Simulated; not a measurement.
Relaxation path of Sb(Me)3 (multiplicity 3). Calculation: PBE0/def2-TZVP with def2 ECPs, unrestricted.

```xyz
13

Sb     0.0270     0.0267     1.2021
C      0.2145    -1.7987     0.0945
H      0.8646    -2.5271     0.5834
H      0.5989    -1.5622    -0.9073
H     -0.8083    -2.3035    -0.0211
C      1.4527     1.0883     0.0456
H      2.4522     0.7317     0.2554
H      1.4298     2.1363     0.2497
H      1.2764     0.9234    -1.0252
C     -1.6678     0.7237     0.0236
H     -2.6008     0.2059     0.2873
H     -1.4158     0.5486    -0.9993
H     -1.8233     1.8068     0.2113
```
Charge 0, spin multiplicity 3.

Energy above the end point at the optimiser's evaluations (trial steps that it rejected included):

(evaluation, kcal/mol): (1, 49.41); (3, 35.28); (5, 17.28); (7, 5.39); (8, 2.41); (10, 0.30); (12, 0.19); (14, 0.07); (16, 0.04); (18, 0.01); (19, 0.02); (21, 0.01); (23, 0.00); (25, 0.00); (27, 0.00); (29, 0.00); (30, 0.00); (32, 0.00); (34, 0.00); (36, 0.00)…

Distances along the way (Å):

```tsv
evaluation	Sb1–C6	Sb1–C2	C2–H5
1	2.12	2.14	1.15
8	2.32	2.33	1.09
15	2.32	2.31	1.09
22	2.32	2.31	1.09
29	2.32	2.31	1.09
36	2.33	2.31	1.09
```

Outcome: the intended bonds are there, in a shape that is T-shaped; minimum (C1). Spin–orbit coupling is left out, which matters for heavy atoms. At this level the state lies 58.8 kcal/mol above the end found at multiplicity 1. <S²> = 2.01.
